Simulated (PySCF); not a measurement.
Identify the unknown among the candidates.

All candidates are C8H13N.

* Dipole: 2.68 D [PBE0/pcSseg-1]
* 13C NMR: chemical shifts (computed TMS as zero) by class: 182.6 (1 C), 53.3 (1 C), 31.4 (1 C), 26.3 (1 C), 26.2 (1 C), 13.4 (1 C), 12.7 (1 C), 10.8 (1 C) ppm [GIAO PBE0/pcSseg-1]
* 1H NMR: chemical shifts (computed TMS as zero) by class: 10.48 (1 H), 7.48 (1 H), 2.09 (1 H), 2.03 (1 H), 1.83 (1 H), 1.35 (1 H), 1.35 (1 H), 1.28 (1 H), 0.96 (1 H), 0.89 (1 H), 0.87 (1 H), 0.67 (1 H), -0.17 (1 H) ppm [GIAO PBE0/pcSseg-1]
* Rotational structure: rotational constants A, B, C: 3.548, 1.091, 0.935 GHz [GFN2-xTB]
* NMR, other nuclei: isotropic shieldings of nuclei other than C and H, by class: -86 (1 N) ppm [GIAO PBE0/pcSseg-1]

Electronic properties: PySCF, gas phase, density fitting. Levels stand in brackets. The structure is a single GFN2-xTB conformer in the gas phase; no vibrational or solvent corrections. NMR classes are plain means over equivalent atoms (diastereotopic ones count apart unless rotation or inversion swaps them), as if these changed places fast.

**Question.** Which candidate is it?
A. `C#CC/C(=N\C)C(C)C`
B. `C=CCN=C1CCCC1`
C. `[H]/N=C\[C@@H]1CC[C@@H]2C[C@@H]2C1`

**Answer.** C. It is `[H]/N=C\[C@@H]1CC[C@@H]2C[C@@H]2C1`. Numbering: `[H]/[N:2]=[CH:3]\[C@@H:4]1[CH2:5][CH2:6][C@@H:7]2[CH2:8][C@@H:9]2[CH2:10]1`. Its formula, C8H13N, gives 3 degrees of unsaturation: 2 rings and 1 π bond in the structure found. 8 carbons fall into 8 classes; from least to most shielded: imine carbon [C3] (182.6 ppm), sp3 CH carbon [C4] (53.3 ppm), ring CH2 carbon [C10] (31.4 ppm), ring CH2 carbon [C6] (26.3 ppm), ring CH2 carbon [C5] (26.2 ppm), sp3 carbon at a ring junction [C7] (13.4 ppm), three-membered-ring carbon [C8] (12.7 ppm), sp3 carbon at a ring junction [C9] (10.8 ppm). Hydrogen classes from least to most shielded: 1 H on an imine nitrogen, N2 (10.48 ppm), 1 H on an imine carbon, C3 (7.48 ppm), 1 H on a ring CH2 carbon, C6 (2.09 ppm), 1 H on a ring CH2 carbon, C10 (2.03 ppm), 1 H on a ring CH2 carbon, C6 (1.83 ppm), 1 H on a ring CH2 carbon, C10 (1.35 ppm), 1 H on a ring CH2 carbon, C5 (1.35 ppm), 1 H on an sp3 CH carbon, C4 (1.28 ppm), 1 H on an sp3 carbon at a ring junction, C9 (0.96 ppm), 1 H on an sp3 carbon at a ring junction, C7 (0.89 ppm), 1 H on a ring CH2 carbon, C5 (0.87 ppm), 1 H on a three-membered-ring carbon, C8 (0.67 ppm); 1 more class is left out. The other shieldings belong to: -86 ppm, imine nitrogen [N2]. The optimised geometry has point group C1 and is an asymmetric top.

The others, at the same levels:
- `C#CC/C(=N\C)C(C)C` fails: it has 7 carbon classes against 8; its computed 13C shifts are 175.7 (1 C), 84.1 (1 C), 75.5 (1 C), 47.1 (1 C), 39.0 (1 C), 21.4 (2 C), 16.9 (1 C) ppm, 1H shifts are 3.65 (3 H), 2.97 (2 H), 2.70 (1 H), 1.37 (1 H), 1.10 (6 H) ppm and rotational constant A is 1.953 GHz (against 3.548 GHz).
- `C=CCN=C1CCCC1` fails: its computed 13C shifts are 181.4 (1 C), 151.3 (1 C), 117.9 (1 C), 61.5 (1 C), 40.3 (1 C), 31.2 (1 C), 29.1 (1 C), 27.7 (1 C) ppm, 1H shifts are 6.85 (1 H), 5.36 (1 H), 5.26 (1 H), 4.08 (2 H), 2.44 (2 H), 2.09 (2 H), 1.86 (2 H), 1.72 (2 H) ppm and rotational constant A is 4.930 GHz (against 3.548 GHz).

Each candidate is one conformer, not necessarily the lowest. Dipoles, sizes and rotational constants follow the conformer. The torsions of the flexible species, by atom-mapped SMILES:
- `[CH:1]#[C:2][CH2:3]/[C:4](=[N:5]\[CH3:6])[CH:7]([CH3:8])[CH3:9]`: C2–C3–C4–N5 -76°, C3–C4–C7–C8 66°

The conformers of `[H]/N=C\[C@@H]1CC[C@@H]2C[C@@H]2C1` and `C=CCN=C1CCCC1` aren't listed.

Timing: 3 timed runs behind this (PBE0/pcSseg-1 NMR shielding; inputs of 22 atoms) took 41 to 72 s of wall time each, on one thread of Arm Neoverse N1 or Arm Neoverse V1 (where recorded). Some hosts were shared with other jobs.
